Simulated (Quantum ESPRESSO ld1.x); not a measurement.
The numbers below are computed, except where a source is named.
Valence configurations of neutral mendelevium (all share [Rn]). Code: ld1.x of Quantum ESPRESSO 7.5. Model: Dirac Kohn-Sham, PBEsol, spin-unpolarised, spherical densities, point nucleus; open shells fill j = l - 1/2 first. Energies are relative to 5f13 7s2; eigenvalues in eV.

valence               E (eV)  e(5f5/2)  e(5f7/2)  e(6d3/2)  e(7p1/2)  e(7s1/2)
5f13 7s2               0.000    -6.406    -4.269         -         -    -4.136
5f12.5 6d0.5 7s2       2.241    -8.768    -6.578    -1.249         -    -4.574
5f13 7s1 7p1           2.950    -7.796    -5.657         -    -1.920    -4.947
5f13 7p2               6.051    -9.047    -6.905         -    -2.444         -
5f13 6d2               6.965    -6.340    -4.206    -0.894         -         -
5f12 6d1 7s1 7p1       8.657   -12.228    -9.983    -2.652    -2.199    -5.602
5f11.5 6d1.5 7s2       9.243   -13.228   -10.931    -2.253         -    -5.133
5f12 7s1 7p2           9.468   -14.530   -12.278         -    -2.880    -6.614
5f11.5 6d0.5 7s2 7p1  10.153   -15.636   -13.333    -3.796    -2.487    -6.244
5f11.5 6d2 7s1.5      10.705   -12.752   -10.457    -2.016         -    -4.982

NIST lists [Rn] 5f13 7s2 as the ground configuration; this level of theory agrees among the configurations tried. The energies are those of spherical spin-averaged densities, not of single terms.

Run times: 10 timed runs behind this took 1.9 to 4.3 s of wall time each (median 2.6 s), on one thread (processor not recorded).
